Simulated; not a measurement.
C3H10Si, charge +2, triplet, at the geometry of the source list (a state made from the parent by changing its charge; the spin is typed, not shown lowest); MP2/6-31G*.

The program was given this input:
Input:
```yaml
crystal:
  periodic: [false, false, false]
  atoms:
    - {symbol: Si, position_ang: [0.06090000, 0.22490000, 0.46560000]}
    - {symbol: C, position_ang: [-0.93200000, 1.38420000, -0.67160000]}
    - {symbol: C, position_ang: [1.76960000, -0.11080000, -0.30300000]}
    - {symbol: C, position_ang: [-0.87690000, -1.41820000, 0.67490000]}
    - {symbol: H, position_ang: [0.23360000, 0.86220000, 1.78490000]}
    - {symbol: H, position_ang: [-1.08030000, 0.94810000, -1.65580000]}
    - {symbol: H, position_ang: [-1.91320000, 1.59710000, -0.25810000]}
    - {symbol: H, position_ang: [-0.42270000, 2.33340000, -0.80880000]}
    - {symbol: H, position_ang: [2.36230000, -0.76890000, 0.32530000]}
    - {symbol: H, position_ang: [1.68360000, -0.58130000, -1.27870000]}
    - {symbol: H, position_ang: [2.33130000, 0.80940000, -0.43310000]}
    - {symbol: H, position_ang: [-1.02380000, -1.91880000, -0.27830000]}
    - {symbol: H, position_ang: [-1.85700000, -1.25970000, 1.11460000]}
    - {symbol: H, position_ang: [-0.33550000, -2.10170000, 1.32220000]}
basis:
  gaussian:
    orbitals: 6-31G*
total_charge: 2
magnetization: {spin_polarized: true, initial_magnetization: 2}
correlation: {method: mp2}
```

Output, abridged:

```
Functional definition: HF
911 factors; integrals over basis functions are off by at most 7.1e-4 eV
mean field evaluation 1: about -11080.0753 eV, gradient 3.2e1 eV
mean field evaluation 2: about -11080.1274 eV, gradient 3.2e1 eV
mean field evaluation 4: about -11085.7493 eV, gradient 3.3e0 eV
mean field evaluation 8: about -11086.0850 eV, gradient 9.7e-1 eV
mean field evaluation 16: about -11086.9829 eV, gradient 3.1e-3 eV
mean field evaluation 32: about -11086.8514 eV, gradient 2.6e0 eV
mean field -11086.98290235 eV, -407.4391066343 hartree, gradient 1.7e-6 eV, S^2 2.049775; 4 other end points of the search recorded, 0 dependent functions left out
8 core orbitals not correlated
reference -11086.98290235 eV, -407.4391066343 hartree; 13, 11 occupied and 63, 65 virtual orbitals, 911 factors
second order -11.76453625 eV of doubles, -0.00000000 eV of singles
Total energy: -11098.74743860 eV, -407.8714453674 hartree
```
